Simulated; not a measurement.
Correlation energies from several functionals, in hartree. Species: Pd [Kr] 4d10; N5+ [He]. Calculated with a radial shooting solver on a logarithmic mesh with Libxc functionals: non-relativistic Kohn-Sham, LDA (Slater exchange, Perdew-Wang correlation), spin-polarised, spherical densities, point nucleus. Every spin shell is full or empty, so the densities are truly spherical. Functionals are evaluated on that one density, not self-consistently.

functional,Pd,N5+
PW92,-4.3410,-0.18124
VWN5,-4.3601,-0.18220
PZ,-4.3389,-0.18076
Wigner,-2.4561,-0.10786
Chachiyo,-4.2817,-0.17835
PBE,-2.4128,-0.047228
LYP,-2.3160,-0.050307
PW91,-2.6061,-0.058324
AM05,-4.0369,-0.15798
OP (B88),-2.2470,-0.073317
SCAN,-2.4197,-0.043253
B95,-2.9213,-0.066947
Tao-Mo,-2.3279,-0.032791

Of two timed runs behind this, the shorter needed 0.11 s of wall time and the longer 0.31 s, on one thread (processor not recorded).
